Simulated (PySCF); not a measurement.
# A small calculation by hand: dipole moment from atomic charges

Ga(Cl)3(SH2) (Cl3GaH2S), SMILES S.[Cl][Ga]([Cl])[Cl] (of its parts, which are bonded in the computed structure), neutral, multiplicity 1. Atoms are numbered in the order given.

```xyz
7

Ga     0.2366     0.1643    -0.0135
Cl     1.4741    -0.9226    -1.3827
Cl     0.6320    -0.1017     2.0837
Cl    -0.5833     2.0492    -0.6175
S     -1.8396    -1.2270    -0.1554
H     -1.3475    -2.2416     0.5854
H     -2.4408    -0.6427     0.9016
```

Coordinates come from a ωB97X-D3(BJ)/def2-SVP optimisation. The geometry has at least one imaginary mode, so it is a saddle point at that level. The structure was generated by enumeration; whether it is a known compound was not checked.

Charges (e) from PBE/def2-TZVP (PySCF):

```csv
atom,IAO,Mulliken
Ga1,0.602,0.478
Cl2,-0.306,-0.249
Cl3,-0.322,-0.263
Cl4,-0.308,-0.250
S5,0.046,-0.143
H6,0.144,0.213
H7,0.144,0.213
```

The dipole moment of the full density is 4.55 D.

Q: What dipole moment does each set of point charges give, and which comes closer to that of the density?

A: 
μ = Σ q r, and 1 e Å = 4.8032 D.
IAO: Σ q r = (-0.963, -0.689, 0.141) e Å, |μ| = 5.73 D.
Mulliken: Σ q r = (-0.818, -0.616, 0.283) e Å, |μ| = 5.10 D.
Mulliken comes closer in size. Point charges leave out the atoms' own dipoles (lone pairs, polarised bonds); fits to the potential absorb them, partitions of the density don't.
